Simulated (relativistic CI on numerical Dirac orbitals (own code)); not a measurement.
**Inner-shell lines of Ra74+**

Computed by Dirac-Coulomb-Breit CI, KLI orbitals optimised for each configuration, model QED (radiative potential, 1s self-energy scaled to tabulated hydrogen-like ionisation energies), unscaled Slater integrals (own radial code, finite nucleus).

CI space (outside the closed core 1s2 2p6): 2s2.3s2.3p2, 2s.3s2.3p3, 2s.3s2.3p2.4p, 2s.3s.3p3.4p, 2s2.3s.3p3, 2s.3s.3p4. Levels of other configurations are missing.

The table holds the strongest lines. The upper levels have an inner-shell vacancy. Auger decay, open to those above the ionisation limit, is not computed, and radiative decays to configurations outside the model are missing too. Absolute energies can be off by a few tenths of a per cent, so close lines can change order. LS names give the leading component, which can be well under half, for lower levels too. Brackets number the levels in order of energy.

| E (eV) | Upper | Lower | A (s⁻¹) | gA (s⁻¹) |
| --- | --- | --- | --- | --- |
| 15570.4 | 2s.3s2.3p3 5S°_2 [18] | 2s2.3s2.3p2 3P_2 [6] | 4.52e+14 | 2.26e+15 |
| 15575.7 | 2s.3s2.3p3 3P°_2 [16] | 2s2.3s2.3p2 1D_2 [3] | 6.68e+14 | 3.34e+15 |
| 15580.3 | 2s.3s2.3p3 3S°_1 [19] | 2s2.3s2.3p2 3P_2 [6] | 9.17e+14 | 2.75e+15 |
| 15580.6 | 2s.3s.3p4 3D_3 [34] | 2s2.3s.3p3 3P°_2 [14] | 8.76e+14 | 6.13e+15 |
| 15583.9 | 2s.3s2.3p3 1P°_1 [17] | 2s2.3s2.3p2 1D_2 [3] | 1.15e+15 | 3.44e+15 |
| 15585.1 | 2s.3s2.3p3 3D°_3 [20] | 2s2.3s2.3p2 3P_2 [6] | 8.89e+14 | 6.22e+15 |
| 15586.4 | 2s.3s.3p4 5P_3 [24] | 2s2.3s.3p3 5S°_2 [8] | 7.23e+14 | 5.06e+15 |
| 15587.4 | 2s.3s2.3p3 3P°_2 [16] | 2s2.3s2.3p2 3P_1 [2] | 6.71e+14 | 3.35e+15 |
| 15594.7 | 2s.3s2.3p3 1D°_2 [21] | 2s2.3s2.3p2 3P_2 [6] | 4.55e+14 | 2.28e+15 |
| 16414.9 | 2s.3s.3p4 3D_1 [27] | 2s2.3s.3p3 1P°_1 [5] | 1.28e+15 | 3.83e+15 |
| 16417.9 | 2s.3s2.3p3 1P°_1 [17] | 2s2.3s2.3p2 3P_0 [1] | 9.79e+14 | 2.94e+15 |
| 16422.4 | 2s.3s.3p4 3P_2 [25] | 2s2.3s.3p3 3P°_2 [4] | 1.27e+15 | 6.35e+15 |
| 16426.4 | 2s.3s2.3p3 3S°_1 [19] | 2s2.3s2.3p2 3P_1 [2] | 1.22e+15 | 3.65e+15 |
| 16429.1 | 2s.3s2.3p3 1D°_2 [21] | 2s2.3s2.3p2 1D_2 [3] | 1.26e+15 | 6.28e+15 |
| 16441.5 | 2s.3s2.3p3 3P°_2 [30] | 2s2.3s2.3p2 3P_2 [6] | 7.57e+14 | 3.79e+15 |
| 16449.4 | 2s.3s2.3p3 1P°_1 [31] | 2s2.3s2.3p2 3P_2 [6] | 1.22e+15 | 3.65e+15 |
| 20298.6 | 2s.3s.3p3.4p 3D_3 [55] | 2s2.3s.3p3 3P°_2 [4] | 3.18e+14 | 2.23e+15 |
| 20327.8 | 2s.3s2.3p2.4p 3D°_3 [50] | 2s2.3s2.3p2 1D_2 [3] | 3.35e+14 | 2.34e+15 |
| 20352.9 | 2s.3s2.3p2.4p 3D°_3 [91] | 2s2.3s2.3p2 3P_2 [6] | 3.46e+14 | 2.42e+15 |
| 20676.0 | 2s.3s2.3p2.4p 1F°_3 [70] | 2s2.3s2.3p2 1D_2 [3] | 4.39e+14 | 3.07e+15 |

The run behind this needed 0.69 s of wall time on one thread (processor not recorded).
